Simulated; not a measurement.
The numbers below are computed, except where a source is named.
The calcium ion Ca6+, configuration [Ne] 3s2 3p2. Code: a radial shooting solver on a logarithmic mesh with Libxc functionals. Model: Dirac Kohn-Sham, HCTH/407, spin-unpolarised, spherical densities, finite nucleus; open shells fill j = l - 1/2 first; Fermi nuclear charge, rms radius 3.4776 fm.

Unscreened Slater integrals over Kohn-Sham orbitals (cm^-1). Large and small components are both included. Empty in this configuration: 3p3/2.

integral          value
F0(3p1/2,3p1/2)  183190
F0(3p1/2,3s1/2)  185930
G1(3p1/2,3s1/2)  124670
F0(3p1/2,2p3/2)  245480
G2(3p1/2,2p3/2)   21536
F0(3p1/2,2p1/2)  245750
G0(3p1/2,2p1/2)   20925
F0(3p1/2,3p3/2)  182790
G2(3p1/2,3p3/2)   93511
F0(3s1/2,3s1/2)  188960
F0(3s1/2,2p3/2)  248800
G1(3s1/2,2p3/2)   21777
F0(3s1/2,2p1/2)  249030
G1(3s1/2,2p1/2)   21789
F0(3s1/2,3p3/2)  185520
G1(3s1/2,3p3/2)  124440
F0(2p3/2,2p3/2)  616690
F2(2p3/2,2p3/2)  288860
F0(2p3/2,2p1/2)  619090
G2(2p3/2,2p1/2)  288920
F0(2p3/2,3p3/2)  244540
F2(2p3/2,3p3/2)   51210
G0(2p3/2,3p3/2)   20781
G2(2p3/2,3p3/2)   21568
F0(2p1/2,2p1/2)  621510
F0(2p1/2,3p3/2)  244800
G2(2p1/2,3p3/2)   21524
F0(3p3/2,3p3/2)  182390
F2(3p3/2,3p3/2)   93352

Time and hardware: the calculation behind this took 0.06 s of wall time on one thread (processor not recorded).
